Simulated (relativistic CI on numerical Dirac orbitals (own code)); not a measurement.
Forbidden transitions in Lr²⁰⁺

Calculated at this level of theory: Dirac-Coulomb-Breit CI, KLI orbitals optimised for each configuration, model QED (radiative potential, 1s self-energy scaled to tabulated hydrogen-like ionisation energies), unscaled Slater integrals (own radial code, finite nucleus).

Configuration list (outside the closed core [Xe] 4f14): 5d¹⁰5f³6s², 5d¹⁰5f⁴6s, 5d¹⁰5f²6s²6p, 5d¹⁰5f³6s6p, 5d¹⁰5f²6s6p², 5d¹⁰5f³6s6d, 5d¹⁰5f²6s²5g, 5d⁹5f⁴6s², 5d¹⁰5f²6s²6d, 5d¹⁰5f6s²6p6d, 5d¹⁰5f⁴6d, 5d¹⁰5f³6s6f, 5d¹⁰5f6s²5g6p, 5d¹⁰5f²6s²7s, 5d¹⁰5f²6s²6f, 5d¹⁰5f³6s7s, 5d¹⁰5f²6s²7p, 5d¹⁰5f6s²6p6g, 5d¹⁰5f6s²6d6f, 5d¹⁰5f²6s²8s, 5d¹⁰5f²6s²7f, 5d¹⁰5f²6s²9s, 5d¹⁰5f6s²6p², 5d¹⁰6s²6p³, 5d¹⁰5f6s6p³, 5d¹⁰5f6s6p²6d, 5d¹⁰6s²5g6p², 5d¹⁰5f6s²6d², 5d¹⁰6s²6p6d², 5d¹⁰5f6s6p6d², 5d¹⁰5f6s6d³, 5d¹⁰6s²5g6d². Double excitations out of closed p, d and f shells are left out; levels of such configurations are missing from the list, as are those of other unlisted configurations, and high levels can miss mixing partners.

| λ vac (Å) | Lower | Upper | Type | A (s⁻¹) | log gf |
| --- | --- | --- | --- | --- | --- |
| 1681.9 | 5d¹⁰5f³6s² ⁴F°5/2 [8] | 5d¹⁰5f³6s² ²F°5/2 [31] | M1 | 1.41e+02 | -6.44 |
| 1728.8 | 5d¹⁰5f³6s² ²G°7/2 [9] | 5d¹⁰5f³6s² ²F°5/2 [31] | M1 | 1.37e+02 | -6.43 |
| 1820.0 | 5d¹⁰5f³6s² ⁴I°13/2 [6] | 5d¹⁰5f³6s² ²I°13/2 [28] | M1 | 1.11e+02 | -6.11 |
| 1825.7 | 5d¹⁰5f³6s² ⁴I°11/2 [3] | 5d¹⁰5f³6s² ²H°11/2 [21] | M1 | 1.14e+02 | -6.17 |
| 1859.3 | 5d¹⁰5f³6s² ⁴F°5/2 [8] | 5d¹⁰5f³6s² ²D°3/2 [29] | M1 | 2.14e+02 | -6.35 |
| 1988.4 | 5d¹⁰5f³6s² ⁴I°11/2 [3] | 5d¹⁰5f³6s² ⁴G°9/2 [18] | M1 | 1.24e+02 | -6.13 |
| 2027.4 | 5d¹⁰5f³6s² ⁴G°7/2 [11] | 5d¹⁰5f³6s² ²F°5/2 [31] | M1 | 3.43e+02 | -5.90 |
| 2062.6 | 5d¹⁰5f³6s² ⁴I°9/2 [1] | 5d¹⁰5f³6s² ²G°7/2 [9] | M1 | 9.08e+01 | -6.33 |
| 2119.2 | 5d¹⁰5f³6s² ⁴I°15/2 [10] | 5d¹⁰5f³6s² ²L°17/2 [30] | M1 | 2.30e+02 | -5.55 |
| 2222.5 | 5d¹⁰5f³6s² ⁴F°3/2 [2] | 5d¹⁰5f³6s² ⁴D°5/2 [16] | M1 | 2.07e+02 | -6.04 |
| 2258.2 | 5d¹⁰5f³6s² ⁴F°3/2 [2] | 5d¹⁰5f³6s² ⁴D°1/2 [13] | M1 | 3.85e+02 | -6.23 |
| 2344.9 | 5d¹⁰5f³6s² ⁴I°15/2 [10] | 5d¹⁰5f³6s² ²I°13/2 [28] | M1 | 6.60e+01 | -6.12 |
| 2377.7 | 5d¹⁰5f³6s² ⁴S°3/2 [7] | 5d¹⁰5f³6s² ²D°5/2 [23] | M1 | 1.79e+02 | -6.04 |
| 2435.9 | 5d¹⁰5f³6s² ²G°9/2 [5] | 5d¹⁰5f³6s² ²H°11/2 [21] | M1 | 3.05e+02 | -5.49 |
| 2474.5 | 5d¹⁰5f³6s² ⁴I°11/2 [3] | 5d¹⁰5f³6s² ²K°13/2 [15] | M1 | 9.10e+02 | -4.93 |
| 2477.5 | 5d¹⁰5f³6s² ⁴D°3/2 [14] | 5d¹⁰5f³6s² ²F°5/2 [31] | M1 | 2.93e+02 | -5.79 |
| 2509.2 | 5d¹⁰5f³6s² ⁴I°9/2 [1] | 5d¹⁰5f³6s² ²G°9/2 [5] | M1 | 4.65e+02 | -5.36 |
| 2519.2 | 5d¹⁰5f³6s² ⁴D°5/2 [16] | 5d¹⁰5f³6s² ²F°5/2 [31] | M1 | 5.58e+02 | -5.50 |
| 2527.8 | 5d¹⁰5f³6s² ²G°7/2 [9] | 5d¹⁰5f³6s² ²D°5/2 [23] | M1 | 2.31e+02 | -5.88 |
| 2592.7 | 5d¹⁰5f³6s² ⁴I°11/2 [3] | 5d¹⁰5f³6s² ²H°11/2 [12] | M1 | 4.53e+01 | -6.26 |
| 2642.7 | 5d¹⁰5f³6s² ⁴I°13/2 [6] | 5d¹⁰5f³6s² ²H°11/2 [21] | M1 | 6.51e+01 | -6.09 |
| 2734.3 | 5d¹⁰5f³6s² ²G°9/2 [5] | 5d¹⁰5f³6s² ⁴G°9/2 [18] | M1 | 4.47e+02 | -5.30 |
| 2765.6 | 5d¹⁰5f³6s² ⁴G°7/2 [11] | 5d¹⁰5f³6s² ²H°9/2 [24] | M1 | 4.11e+02 | -5.33 |
| 2818.5 | 5d¹⁰5f³6s² ⁴I°13/2 [6] | 5d¹⁰5f³6s² ²L°15/2 [20] | M1 | 3.33e+02 | -5.20 |
| 2826.3 | 5d¹⁰5f³6s² ⁴S°3/2 [7] | 5d¹⁰5f³6s² ²D°3/2 [22] | M1 | 6.96e+02 | -5.48 |
| 2878.9 | 5d¹⁰5f³6s² ⁴D°1/2 [13] | 5d¹⁰5f³6s² ²D°3/2 [29] | M1 | 4.62e+02 | -5.64 |
| 2882.5 | 5d¹⁰5f³6s² ⁴D°3/2 [14] | 5d¹⁰5f³6s² ²D°3/2 [29] | M1 | 3.25e+02 | -5.79 |
| 3002.4 | 5d¹⁰5f³6s² ²H°11/2 [12] | 5d¹⁰5f³6s² ²I°13/2 [28] | M1 | 1.16e+02 | -5.66 |
| 3220.0 | 5d¹⁰5f³6s² ⁴G°5/2 [4] | 5d¹⁰5f³6s² ⁴D°5/2 [16] | M1 | 1.79e+02 | -5.78 |
| 3230.4 | 5d¹⁰5f³6s² ⁴F°5/2 [8] | 5d¹⁰5f³6s² ²G°7/2 [19] | M1 | 5.81e+02 | -5.14 |
| 3407.9 | 5d¹⁰5f³6s² ²G°7/2 [9] | 5d¹⁰5f³6s² ²G°7/2 [19] | M1 | 1.95e+02 | -5.57 |
| 3428.0 | 5d¹⁰5f³6s² ⁴D°5/2 [16] | 5d¹⁰5f³6s² ⁴D°7/2 [27] | M1 | 2.75e+02 | -5.41 |
| 3472.6 | 5d¹⁰5f³6s² ²H°11/2 [12] | 5d¹⁰5f³6s² ⁴G°11/2 [25] | M1 | 2.94e+02 | -5.19 |
| 3578.6 | 5d¹⁰5f³6s² ²G°7/2 [9] | 5d¹⁰5f³6s² ⁴G°9/2 [18] | M1 | 1.89e+02 | -5.44 |
| 3590.3 | 5d¹⁰5f³6s² ²G°9/2 [5] | 5d¹⁰5f³6s² ⁴F°9/2 [17] | M1 | 1.74e+02 | -5.47 |
| 3826.5 | 5d¹⁰5f³6s² ⁴I°9/2 [1] | 5d¹⁰5f³6s² ⁴I°11/2 [3] | M1 | 5.99e+02 | -4.80 |
| 3928.7 | 5d¹⁰5f³6s² ⁴F°9/2 [17] | 5d¹⁰5f³6s² ²H°9/2 [24] | M1 | 2.00e+02 | -5.34 |
| 3963.0 | 5d¹⁰5f³6s² ⁴F°3/2 [2] | 5d¹⁰5f³6s² ⁴F°5/2 [8] | M1 | 2.74e+02 | -5.41 |
| 4024.2 | 5d¹⁰5f³6s² ²G°9/2 [5] | 5d¹⁰5f³6s² ²H°11/2 [12] | M1 | 7.03e+01 | -5.69 |
| 4107.1 | 5d¹⁰5f³6s² ⁴F°3/2 [2] | 5d¹⁰5f³6s² ⁴S°3/2 [7] | M1 | 2.45e+02 | -5.61 |
| 4165.5 | 5d¹⁰5f³6s² ²L°15/2 [20] | 5d¹⁰5f³6s² ²L°17/2 [30] | M1 | 9.38e+01 | -5.36 |
| 4258.9 | 5d¹⁰5f³6s² ⁴I°13/2 [6] | 5d¹⁰5f³6s² ²K°13/2 [15] | M1 | 9.24e+01 | -5.45 |
| 4313.7 | 5d¹⁰5f³6s² ⁴I°15/2 [10] | 5d¹⁰5f³6s² ²L°15/2 [20] | M1 | 1.92e+02 | -5.07 |
| 4667.0 | 5d¹⁰5f³6s² ⁴G°5/2 [4] | 5d¹⁰5f³6s² ⁴G°7/2 [11] | M1 | 3.10e+02 | -5.09 |
| 5905.9 | 5d¹⁰5f³6s² ⁴I°11/2 [3] | 5d¹⁰5f³6s² ⁴I°13/2 [6] | M1 | 1.49e+02 | -4.96 |

Terms are leading LS components. Brackets give the number of a level in order of energy, since labels repeat. The list gives strong lines, with weight on those to low levels, among the lowest 400 of 8563 levels, so that lines to higher ones, which can be the strongest, are missing. Levels whose partners in the same complex of configurations lie outside the list can be far off, and so can their lines. Rates are taken at the computed energies, electric ones in the length gauge.

At this charge transitions that keep the count of f electrons are usually good to a few per cent. Terms inside the open d or f shell come out 10 to 20 % too wide with unscaled integrals. Levels that differ in their count of f electrons can be misplaced by several ten thousand cm⁻¹, since the correlation energy of f electrons is missing or only estimated; rates across such gaps can be off by orders of magnitude.

LS names give the leading component of a level, which can be under half, so a name can repeat, a term be missing and a line seem to break the LS rules.

Cost: the calculation behind this took 6.8 s (wall time) on one thread of AMD EPYC 9R45 (Zen 5). The host was shared with other jobs.
